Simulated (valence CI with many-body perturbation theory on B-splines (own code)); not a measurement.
## At¹²⁺: what the settings do

Calculated by valence CI with perturbative core correlation (CI+MBPT): five valence electrons over a frozen Dirac-Fock core [Xe] 4f14, radial functions for each j: 6 s, 6 p, 5 d, 5 f, 1 g, with the one-electron correlation potential Σ1, the two-electron term Σ2, the three-electron term Σ3, Breit, model QED; selected CI, second order for the rest, scaled by the run's own slope (own B-spline code, finite nucleus).

No measured levels were compared; by estimate terms of the open shell hold to 2 to 4 % of their energy, and close levels can change places. Among the levels kept, up to 260 cm⁻¹ of a level comes from second order outside the variational space, and about a tenth of that is noise between levels of different J, which matters for small intervals. Only levels of the ground parity were solved; by the run's estimate the other parity begins above the list, which can be wrong where configurations are misplaced.

The reference run has the lowest level (5d3/2^4 5d5/2) J=5/2 and an ionisation energy of 236.489 eV. Its largest variational space holds 10000 state functions.

Levels are named by their leading jj configuration (3d3/2^4 stands for four electrons in 3d with j = 3/2), which in mixed levels can hold well under half, so a name can repeat and another be missing. Letters in brackets count levels of one name in rising energy.

Changed runs:
A. Davidson tolerance 2e-05 → 0.001; logarithmic knot step 0.27 → 0.4
B. correlating orbitals by l 3 3 3 3 1 → 4 4 0 0 0
C. scale of Σ1 1 → 0
D. correlating orbitals by l 3 3 3 3 1 → 0 0 0 0 0 (bad on purpose)

Excitation energies of the reference run in cm⁻¹, and shifts in cm⁻¹:

```
                      Level  Reference       A       B       C       D
(5d3/2^3 5d5/2^2) J=5/2 [a]      26264    -5.5    +440    -545    +464
(5d3/2^3 5d5/2^2) J=7/2 [a]      42548    -8.4   +1054    -709   +1097
(5d3/2^3 5d5/2^2) J=3/2 [a]      44136    -7.0   +1071    -710   +1135
   (5d3/2^3 5d5/2^2) J=11/2      46126    -8.2   +1024    -748   +1068
    (5d3/2^3 5d5/2^2) J=9/2      50114     -10   +1223    -824   +1261
(5d3/2^3 5d5/2^2) J=5/2 [b]      51645     -11   +1125    -943   +1165
    (5d3/2^3 5d5/2^2) J=1/2      54570    -8.7   +1277    -906   +1362
(5d3/2^3 5d5/2^2) J=7/2 [b]      61102     -10   +1830    -828   +1904
(5d3/2^2 5d5/2^3) J=5/2 [a]      68732     -12   +1099   -1391   +1175
(5d3/2^3 5d5/2^2) J=3/2 [b]      75348     -10   +1961   -1096   +2103
(5d3/2^2 5d5/2^3) J=7/2 [a]      75779     -16   +1154   -1601   +1185
   (5d3/2^2 5d5/2^3) J=11/2      78339     -16    +999   -1653   +1025
     Ionisation energy (eV)    236.489  -0.016  -0.019  -1.735  -0.020
```

Cost: 5 timed runs behind this took 61 s to 2.1 min of wall time each (median 1.8 min), on one thread of Arm Neoverse V1. The hosts were shared, so the times are rough.
